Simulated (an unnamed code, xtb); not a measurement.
One start, two levels: Ga2Br2, start arrangement: linear.

```xyz
4

Ga    -0.3770    -0.7992    -0.8412
Ga     0.3770     0.7992     0.8412
Br    -1.1248    -2.3844    -2.5098
Br     1.1248     2.3844     2.5098
```
Charge 0, spin multiplicity 1.

With GFN2-xTB (xtb 6.7.1) the first stationary point (very flat minimum (lowest mode 17 cm⁻¹)) lies 32.3 kcal/mol below the start; it ends as a complex of BrGa + BrGa (closest contact Ga1···Ga2 3.6 Å); point group D∞h.

Problem. What does PBE-D3(BJ)/def2-TZVP, restricted as run in the unnamed code give from the same start?

Solution. The same connectivity: the first stationary point (no bound minimum reached, the pieces drift apart (imaginary modes left, in cm⁻¹: 17i, 17i, 8i, 8i; the symmetry of the start may hold them in an orientation that does not bind)) lies 37.4 kcal/mol below the start; it ends as separated BrGa + BrGa (closest contact Ga1···Ga2 4.3 Å); point group D∞h.
Distances (Å): Ga1–Br3 2.390, Ga2–Br4 2.390; closest contact between the pieces: Ga1···Ga2 4.33. Distances between the pieces and their soft modes are only loosely converged.
PBE-D3(BJ): Another start of this set ends 16.4 kcal/mol lower at this level ([Ga]1<-[Br][Ga]<-[Br]1; D2h). Bonds are judged by distance (1.2 times the sum of covalent radii, 1.32 for bridging hydrogen, 1.5 where pieces are held stiffly; atoms across a flat four-ring of two O, N, S or halogen bridges, and doubly bridged s-block atoms, are not joined).
